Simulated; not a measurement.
Polarisabilities and homonuclear dispersion coefficients (atomic units). Code: a radial shooting solver on a logarithmic mesh with Libxc functionals. Model: scalar-relativistic Kohn-Sham, PBE, spin-polarised, spherical densities, finite nucleus; open shells are filled with parallel spins first (spin-orbit coupling, left out, can overturn this in heavy ions); Fermi nuclear charge, rms radius of each element as measured or else 0.836 A^(1/3) + 0.57 fm. Response by self-consistent Sternheimer equations with the Hartree and adiabatic LDA kernel, the relativistic mass of each level held fixed and spin-orbit coupling left out. For heavy and open-shell atoms this level of theory can miss by tens of per cent. "Uncoupled" leaves out the induced potential. Quadrupole and octupole values are given only where no p, d or f shell is open.

species,configuration,alpha1 (bohr^3),"alpha1, uncoupled",C6,recommended alpha1
Pr2+,[Xe] 4f3,16.67,48.69,71.52,-
Rh+,[Kr] 4d8,14.38,22.18,89.91,-
Ho+,[Xe] 4f11 6s1,64.62,100.2,523.1,-
Lr,[Rn] 5f14 7s2 7p1,158.4,134.7,2471,320 +/- 20
Cr,[Ar] 3d5 4s1,70.15,108.9,581.9,83 +/- 12
Db,[Rn] 5f14 6d3 7s2,78.93,161.6,1013,42 +/- 4
Ru3+,[Kr] 4d5,5.132,7.373,23.54,-
Sg,[Rn] 5f14 6d4 7s2,63.28,130.4,819.1,40 +/- 4

Recommended values: Schwerdtfeger and Nagle, table of static dipole polarisabilities (2023 update), measured or computed.

Time and hardware: 8 timed runs behind this took 0.66 to 2.3 s of wall time each (median 1.4 s), on one thread (processor not recorded).
